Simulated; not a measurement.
Trial structure: Al2(mu-H)2(OH)4 (drawn with bonds 1 Al–Al, 2 Al–H, 4 Al–O, 4 H–O, each bridging H joined to one Al only), bond Al2-O9 stretched by 0.5 A.

```xyz
12

Al     1.3038    -0.0864    -0.0991
Al    -1.2370     0.0998    -0.0385
H     -0.0424     1.2456    -0.0356
O      2.0636     0.0092     1.3466
H      2.4419     0.0896     2.2087
O      1.9717     0.0145    -1.5899
H      2.2468     0.0199    -2.4921
H      0.1097    -1.2295    -0.0707
O     -2.1557    -0.0827     1.8809
H     -2.4396    -0.1491     2.7792
O     -1.9674     0.0407    -1.5019
H     -2.2950     0.0281    -2.3877
```
Charge 0, spin multiplicity 1.

**Question.** Describe the outcome of relaxing it with PBE0-D3(BJ)/def2-TZVP, restricted as run.

**Answer.** After 33 energy evaluations the energy has fallen by 57.7 kcal/mol and the stretched Al2–O9 bond has closed again, giving the intended doubly bridged dimer. The two hydrogen bridges, lopsided at the start, become nearly symmetric as their long sides shorten: Al1–H3 (1.89 → 1.73 Å), Al2–H8 (1.89 → 1.73 Å). The end point (Ci): minimum.

Final geometry:
```xyz
12

Al     1.2691     0.0532    -0.1627
Al    -1.2693    -0.0538     0.1625
H     -0.0383     1.1716    -0.0037
O      2.3556     0.0421     1.1297
H      2.1115    -0.0524     2.0479
O      1.7485     0.1199    -1.7816
H      2.6380    -0.0490    -2.0841
H      0.0380    -1.1721     0.0037
O     -1.7482    -0.1218     1.7817
H     -2.6370     0.0513     2.0838
O     -2.3561    -0.0424    -1.1296
H     -2.1113     0.0530    -2.0477
```

On the way the run lingered on a plateau 2.20 kcal/mol above its end.
